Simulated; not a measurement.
Steps of a relaxation of `OC[SiH](O)F` with RKS PBE0-D4/def2-TZVP.

```sh
$ dft run in.yaml --threads 4 --pin off --events-out ev --progress --plain --max-ram 10444MiB
```

```yaml
crystal:
  periodic: [false, false, false]
  atoms:
    - {symbol: O, position_ang: [-0.869646, -0.927545, -1.018094]}
    - {symbol: C, position_ang: [-0.314811, -0.915998, 0.315988]}
    - {symbol: Si, position_ang: [0.577814, 0.752446, 0.504254]}
    - {symbol: O, position_ang: [1.243849, 1.026045, -0.997214]}
    - {symbol: F, position_ang: [-0.585922, 1.870968, 0.826680]}
    - {symbol: H, position_ang: [-1.664978, -0.361538, -1.000137]}
    - {symbol: H, position_ang: [0.416967, -1.751128, 0.360927]}
    - {symbol: H, position_ang: [-1.081415, -1.128427, 1.096240]}
    - {symbol: H, position_ang: [1.626516, 0.895763, 1.557175]}
    - {symbol: H, position_ang: [0.734924, 0.488214, -1.642921]}
basis:
  gaussian: {orbitals: def2-TZVP}
hamiltonian: {xc: pbe0, dispersion: d4}
relax: {f_tol: 0.005, max_steps: 150}
```

Positions (Å) and forces (eV/Å) along the path, 13 of 14 steps:

```xyz
10
step=1 energy=-15802.2303 eV
O    -0.870   -0.928   -1.018   -0.563    0.396    0.433
C    -0.315   -0.916    0.316    0.141   -0.206    0.275
Si    0.578    0.752    0.504   -0.430    0.709   -0.566
O     1.244    1.026   -0.997   -0.822   -0.556    0.542
F    -0.586    1.871    0.827    0.924   -0.877   -0.243
H    -1.665   -0.362   -1.000    0.555   -0.451   -0.073
H     0.417   -1.751    0.361   -0.372    0.429   -0.071
H    -1.081   -1.128    1.096    0.359    0.144   -0.474
H     1.627    0.896    1.557   -0.244   -0.031   -0.215
H     0.735    0.488   -1.643    0.450    0.444    0.392
10
step=2 energy=-15802.2974 eV
O    -0.898   -0.940   -1.002   -0.160    0.150    0.182
C    -0.315   -0.910    0.314    0.061   -0.038    0.036
Si    0.576    0.746    0.491   -0.321    0.570   -0.309
O     1.264    1.040   -0.981   -0.511   -0.355    0.415
F    -0.572    1.856    0.811    0.563   -0.551   -0.171
H    -1.696   -0.397   -0.978    0.168   -0.142   -0.046
H     0.407   -1.738    0.351   -0.109    0.122   -0.016
H    -1.066   -1.112    1.093    0.128    0.055   -0.112
H     1.603    0.882    1.548   -0.054   -0.032   -0.035
H     0.778    0.522   -1.645    0.235    0.221    0.055
10
step=3 energy=-15802.3251 eV
O    -0.917   -0.944   -0.987    0.019   -0.030   -0.002
C    -0.312   -0.906    0.315   -0.001    0.036   -0.042
Si    0.569    0.744    0.479    0.072    0.027   -0.012
O     1.274    1.040   -0.964   -0.138   -0.115    0.054
F    -0.562    1.835    0.782   -0.045    0.049    0.003
H    -1.716   -0.413   -0.962   -0.041    0.017    0.005
H     0.406   -1.728    0.343    0.022   -0.038    0.002
H    -1.044   -1.096    1.104   -0.031   -0.029    0.047
H     1.576    0.860    1.550    0.034    0.003    0.025
H     0.808    0.557   -1.659    0.110    0.080   -0.078
10
step=4 energy=-15802.3193 eV rejected
O    -0.928   -0.913   -0.983    0.002   -0.094    0.134
C    -0.318   -0.900    0.319    0.048   -0.028   -0.028
Si    0.570    0.744    0.494   -0.266   -0.101   -0.466
O     1.280    1.004   -0.952    0.236    0.200    0.187
F    -0.566    1.842    0.761    0.045    0.034    0.035
H    -1.761   -0.440   -0.935   -0.050    0.068    0.032
H     0.408   -1.717    0.314    0.045   -0.055    0.033
H    -1.029   -1.121    1.122   -0.074   -0.006   -0.068
H     1.563    0.869    1.570    0.119    0.032    0.069
H     0.864    0.581   -1.707   -0.105   -0.049    0.073
10
step=5 energy=-15802.3300 eV
O    -0.924   -0.944   -0.983   -0.011   -0.019    0.005
C    -0.314   -0.908    0.317   -0.029    0.004   -0.014
Si    0.566    0.743    0.480    0.015   -0.004    0.008
O     1.278    1.034   -0.957   -0.025   -0.027   -0.019
F    -0.563    1.840    0.777   -0.014    0.006   -0.005
H    -1.729   -0.420   -0.953   -0.003    0.000    0.012
H     0.405   -1.731    0.341    0.005    0.002    0.001
H    -1.044   -1.105    1.110    0.001   -0.009    0.014
H     1.575    0.862    1.552    0.007    0.001    0.006
H     0.833    0.577   -1.680    0.054    0.046   -0.009
10
step=6 energy=-15802.3334 eV
O    -0.955   -0.954   -0.971    0.001   -0.012    0.050
C    -0.322   -0.910    0.317    0.009    0.000   -0.036
Si    0.564    0.739    0.472   -0.015   -0.028   -0.010
O     1.306    1.041   -0.947   -0.009   -0.037   -0.061
F    -0.567    1.837    0.754   -0.023    0.027   -0.009
H    -1.765   -0.438   -0.926    0.004    0.011    0.007
H     0.403   -1.729    0.330    0.001   -0.013   -0.010
H    -1.033   -1.112    1.126    0.008    0.011   -0.010
H     1.562    0.856    1.555    0.001   -0.002    0.008
H     0.891    0.619   -1.708    0.022    0.043    0.071
10
step=7 energy=-15802.2280 eV rejected
O    -0.973   -1.010   -0.916   -0.477    0.427   -1.184
C    -0.290   -0.885    0.310   -0.569   -1.166    0.359
Si    0.553    0.744    0.467    0.650    0.292    0.179
O     1.330    0.993   -0.943    0.422    0.531    0.694
F    -0.553    1.868    0.728   -0.136   -0.008   -0.081
H    -1.740   -0.433   -0.899   -0.043   -0.022   -0.071
H     0.390   -1.743    0.276    0.335    0.277    0.434
H    -1.018   -1.101    1.095    0.189    0.024    0.553
H     1.521    0.851    1.582   -0.003    0.004   -0.085
H     0.864    0.665   -1.697   -0.369   -0.359   -0.796
10
step=8 energy=-15802.3352 eV
O    -0.982   -0.956   -0.956   -0.018   -0.001    0.000
C    -0.318   -0.917    0.314   -0.029   -0.007    0.015
Si    0.559    0.735    0.466    0.041   -0.027   -0.016
O     1.328    1.034   -0.939    0.028    0.016   -0.013
F    -0.582    1.831    0.720   -0.007   -0.004   -0.008
H    -1.779   -0.422   -0.895    0.010    0.001    0.000
H     0.407   -1.736    0.310   -0.001    0.017   -0.007
H    -1.012   -1.118    1.139    0.005   -0.014    0.002
H     1.540    0.856    1.564   -0.015    0.016   -0.004
H     0.923    0.642   -1.718   -0.014    0.004    0.031
10
step=10 energy=-15802.3382 eV
O    -1.061   -0.946   -0.913   -0.052    0.044    0.030
C    -0.313   -0.934    0.310   -0.028   -0.076    0.018
Si    0.552    0.721    0.448    0.011    0.080    0.002
O     1.394    1.013   -0.918   -0.028   -0.012    0.038
F    -0.625    1.803    0.613    0.073   -0.074   -0.014
H    -1.813   -0.355   -0.808    0.055   -0.041   -0.013
H     0.417   -1.747    0.232   -0.037    0.057    0.006
H    -0.948   -1.166    1.177    0.034    0.005   -0.049
H     1.476    0.885    1.592   -0.027    0.012   -0.039
H     1.004    0.674   -1.729   -0.001    0.004    0.020
10
step=11 energy=-15802.3386 eV
O    -1.065   -0.943   -0.912    0.001    0.022    0.036
C    -0.313   -0.936    0.309   -0.023   -0.050    0.010
Si    0.553    0.720    0.450   -0.010    0.074   -0.019
O     1.395    1.010   -0.916   -0.026   -0.016    0.029
F    -0.627    1.798    0.609    0.051   -0.053   -0.008
H    -1.811   -0.345   -0.806    0.021   -0.015   -0.005
H     0.419   -1.746    0.225   -0.028    0.032    0.001
H    -0.945   -1.173    1.175    0.024    0.004   -0.032
H     1.475    0.896    1.592   -0.016   -0.006   -0.015
H     1.002    0.666   -1.723    0.005    0.007    0.004
10
step=12 energy=-15802.3389 eV
O    -1.071   -0.942   -0.906    0.001   -0.004   -0.010
C    -0.313   -0.938    0.310   -0.005    0.007    0.000
Si    0.552    0.719    0.447   -0.008    0.001    0.000
O     1.400    1.008   -0.914    0.000    0.000   -0.003
F    -0.629    1.793    0.601   -0.002    0.000   -0.007
H    -1.811   -0.339   -0.800    0.001    0.001    0.007
H     0.418   -1.746    0.220    0.004   -0.003   -0.004
H    -0.939   -1.177    1.179   -0.004   -0.003    0.006
H     1.468    0.898    1.592    0.012    0.000    0.011
H     1.010    0.672   -1.726    0.000    0.000    0.001
10
step=13 energy=-15802.3389 eV
O    -1.072   -0.940   -0.905   -0.006    0.006    0.003
C    -0.313   -0.938    0.309    0.005   -0.004    0.004
Si    0.552    0.719    0.448   -0.002   -0.002   -0.011
O     1.402    1.005   -0.913    0.002    0.003    0.003
F    -0.631    1.793    0.595    0.001   -0.001    0.001
H    -1.812   -0.336   -0.794   -0.003    0.000   -0.006
H     0.418   -1.746    0.216    0.004    0.000    0.003
H    -0.937   -1.180    1.179   -0.002   -0.002    0.000
H     1.466    0.900    1.594    0.001    0.001    0.000
H     1.012    0.672   -1.725    0.000    0.000    0.003
10
step=14 energy=-15802.3389 eV
O    -1.077   -0.940   -0.903   -0.002    0.001   -0.001
C    -0.313   -0.939    0.309   -0.001    0.001    0.001
Si    0.551    0.719    0.447    0.001    0.001    0.002
O     1.405    1.005   -0.912   -0.001   -0.001   -0.001
F    -0.633    1.791    0.590    0.000    0.000    0.000
H    -1.814   -0.334   -0.790    0.002   -0.002   -0.001
H     0.419   -1.746    0.213   -0.001   -0.001   -0.001
H    -0.935   -1.183    1.180    0.002    0.001    0.000
H     1.463    0.902    1.594   -0.001    0.000   -0.001
H     1.016    0.674   -1.725    0.001    0.001    0.001
```

It took 29 s on 4 threads of a server CPU on a shared host, with 0.49 GiB of host memory at the peak.
